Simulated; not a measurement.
The numbers below are computed, except where a source is named.
Species: Np XLIII. Configuration: [Kr] 4d10 4f5. Code: a radial shooting solver on a logarithmic mesh with Libxc functionals. Model: scalar-relativistic Kohn-Sham, BLYP, spin-unpolarised, spherical densities, finite nucleus; Fermi nuclear charge, rms radius 5.7436 fm.

Local quantities along the radius. ELF = 1/(1 + alpha^2) is the electron localisation function; alpha = (tau - tau_W)/tau_unif compares the Pauli kinetic energy density with that of the uniform gas. tau is taken from the large components.

r (bohr)	ELF	alpha
0.001329	0.999	0.02410
0.001717	0.999	0.02839
0.002218	0.999	0.03474
0.002865	0.998	0.04459
0.003701	0.996	0.06068
0.004819	0.992	0.08987
0.006225	0.980	0.1434
0.008042	0.941	0.2511
0.01039	0.816	0.4750
0.01342	0.556	0.8934
0.01747	0.351	1.360
0.02257	0.382	1.272
0.02916	0.591	0.8315
0.03766	0.737	0.5980
0.04865	0.684	0.6800
0.06335	0.430	1.151
0.08183	0.386	1.262
0.1057	0.635	0.7577
0.1365	0.705	0.6471
0.1764	0.378	1.283
0.2278	0.334	1.413
0.2967	0.714	0.6325
0.3832	0.735	0.6005
0.495	0.424	1.166
0.6395	0.049	4.390
0.826	0.001	34.38
1.076	0.000	701.5

On this mesh the ELF has minima near r = 0.020, 0.072, 0.20 bohr, which separate the shells, and maxima near 0.043 (0.74), 0.12 (0.71), 0.34 (0.76).

Run time: the calculation behind this took 0.11 s (wall time) on one thread (processor not recorded).
